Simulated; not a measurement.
```yaml
crystal:
  periodic: [false, false, false]
  atoms:
    - {symbol: Si, position_ang: [-1.319042, 1.362385, -1.389787]}
    - {symbol: Si, position_ang: [1.268832, -1.369858, -1.309769]}
    - {symbol: Si, position_ang: [-1.506492, -1.409338, 1.332693]}
    - {symbol: Ge, position_ang: [1.263327, 1.219754, 1.515896]}
    - {symbol: Si, position_ang: [-2.740858, 0.060341, -0.034016]}
    - {symbol: Si, position_ang: [0.016281, -2.742227, 0.132729]}
    - {symbol: Si, position_ang: [-0.038715, -0.061862, -2.759574]}
    - {symbol: Si, position_ang: [0.118163, 2.663656, -0.063231]}
    - {symbol: Si, position_ang: [2.726177, 0.180997, -0.269323]}
    - {symbol: Si, position_ang: [-0.203984, -0.139517, 2.819907]}
    - {symbol: H, position_ang: [-2.106641, 2.320854, -2.228882]}
    - {symbol: H, position_ang: [2.345208, -2.171294, -1.997367]}
    - {symbol: H, position_ang: [-2.429299, -2.274941, 2.133898]}
    - {symbol: H, position_ang: [2.458890, 1.778707, 2.324384]}
    - {symbol: H, position_ang: [-3.626417, -0.736731, -0.936816]}
    - {symbol: H, position_ang: [-3.559750, 0.953753, 0.840857]}
    - {symbol: H, position_ang: [-0.696446, -3.719456, -0.744907]}
    - {symbol: H, position_ang: [0.948705, -3.451893, 1.060874]}
    - {symbol: H, position_ang: [-0.949350, -0.975150, -3.514596]}
    - {symbol: H, position_ang: [0.853005, 0.701361, -3.681909]}
    - {symbol: H, position_ang: [1.140165, 3.451002, -0.809449]}
    - {symbol: H, position_ang: [-0.620126, 3.527667, 0.916298]}
    - {symbol: H, position_ang: [3.161580, 1.280963, -1.179307]}
    - {symbol: H, position_ang: [3.883463, -0.351338, 0.510632]}
    - {symbol: H, position_ang: [-1.032335, 0.844974, 3.582502]}
    - {symbol: H, position_ang: [0.645658, -0.942765, 3.748238]}
basis:
  gaussian: {orbitals: def2-TZVP, initial_orbitals: start.molden}
total_charge: 1
magnetization: {spin_polarized: true, initial_magnetization: 1}
hamiltonian: {xc: pbe0, dispersion: d4}
scf: {omitted_lower_state_checks: [starts]}
output: {orbitals: {seedname: orbitals}}
```

The file start.molden holds the orbitals of an earlier run on this structure, at another level or in another basis.

```sh
$ dft run in.yaml --threads 4 --pin off --events-out ev --progress --plain --max-ram 6963MiB
```

Does this run fit into the memory that it is given?

No. It has 477 basis functions, and the program plans for 9 GiB where 7 GiB are given.

Run time: the PBE0-D4/def2-TZVP single point behind this (26 atoms in its input) lasted 14 s of wall time on 4 threads of Arm Neoverse V1. The host was shared, so the time is rough. The program was a development build.
